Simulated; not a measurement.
Program: an electronic-structure code. Geometries: PBE0-D4/def2-TZVP. ΔE: electronic, gas phase. CCSD(T)/CBS adds triple-zeta CCSD(T) − MP2 to the extrapolated MP2 energy (def2 sets, frozen cores). This one scheme is used for every species, atoms too. Open shells (•) are unrestricted, without spin–orbit coupling. Spin–orbit coupling would lower the free atoms: a little for C, F, O. Scalar relativity is left out up to krypton.

`[F][Zn-]1[O]C(C(F)(F)F)=CC(C(F)(F)F)=[O+]1` → 5 C• + 7 F• + H• + 2 O• + Zn (atom)  (atomization)

| species | CCSD(T)/CBS(def2) energy (Eh) |
| --- | --- |
| `[F][Zn-]1[O]C(C(F)(F)F)=CC(C(F)(F)F)=[O+]1` | -2818.20073 |
| C• | -37.79194 |
| F• | -99.66871 |
| H• | -0.50000 |
| O• | -75.00631 |
| Zn (atom) | -1778.37859 |

Problem. Work out ΔE.

Solution. ΔE = 7 × (-99.66871) + 5 × (-37.79194) + 2 × (-75.00631) + (-0.50000) + (-1778.37859) − (-2818.20073) = 2.66885 Eh = +1674.7 kcal/mol.

Problem. What do rigid-rotor, harmonic-oscillator terms from PBE0-D4/def2-TZVP frequencies (298.15 K, 1 bar) make of the CCSD(T)/CBS value? (Best estimate.)

Solution. The calculation gave: ΔZPE = -43.6 kcal/mol, ΔH = +1645.0 kcal/mol, ΔS = 1976 J/(mol·K), ΔG = +1504.2 kcal/mol. Open shells count their whole term as degenerate. Modes under 50 cm⁻¹ make the entropy rough.

Largest T1 diagnostic among the species: 0.017.

In def2-TZVPP, CCSD(T) changes the Hartree–Fock value by +507.9 kcal/mol (the triples alone add +45.2 kcal/mol) and MP2 changes it by +603.2 kcal/mol; breaking electron pairs costs correlation energy, which Hartree–Fock lacks. The D4 term adds +18.3 kcal/mol with B3LYP and +9.9 kcal/mol with PBE0; it sums over pairs of atoms, weighted by their polarisabilities, and B3LYP, whose exchange is more repulsive, gets the larger term.

B3LYP here is the variant with VWN-RPA as its local correlation; programs differ in this.

For atomizations the MP2-based limit and the directly extrapolated one differ by several kJ/mol either way, and by 10 to 25 for some Ge, Se and Sn compounds, so smaller differences from it don't rank the levels.

Wall-clock times of runs on species here (16 atoms): PBE0-D4/def2-TZVPP single point, 3 s; PBE0-D4/def2-TZVP relaxation, 77 s; PBE0-D4/def2-TZVP vibrational analysis, 2.5 min. They ran on one NVIDIA H100 GPU, with 11 threads (processor not recorded). The program was a development build.
